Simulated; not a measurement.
Results of a calculation; reference values are marked as such.
Problem. The mean radii <r> (bohr) of the occupied orbitals of an atom or ion are listed with their occupations. Level of theory: Dirac Kohn-Sham, BLYP, spin-unpolarised, spherical densities, finite nucleus; Fermi nuclear charge, rms radius of each element as measured or else 0.836 A^(1/3) + 0.57 fm (a radial shooting solver on a logarithmic mesh with Libxc functionals).

orbital  occ.      <r>
1s1/2       2  0.01323
2s1/2       2  0.05458
2p1/2       2  0.04401
2p3/2       4  0.05445
3s1/2       2   0.1399
3p1/2       2   0.1309
3p3/2       4   0.1483
3d3/2       4   0.1273
3d5/2       6   0.1324
4s1/2       2   0.2757

Name the element and its charge. Open shells, if any, fill j = l - 1/2 first.

Solution. Z = 94, plutonium, charge +64: Pu64+ in [Ar] 3d10 4s2. The 1s radius gives Z: for a bare nucleus <r> = (2 gamma + 1)/(2Z) with gamma = sqrt(1 - (Z/c)^2), 0.01306 bohr for Z = 94, and screening makes it slightly larger (0.01323 here). The occupations add up to 30, and the charge is Z minus that.

Run time: the calculation behind this needed 0.08 s of wall time on one thread (processor not recorded).
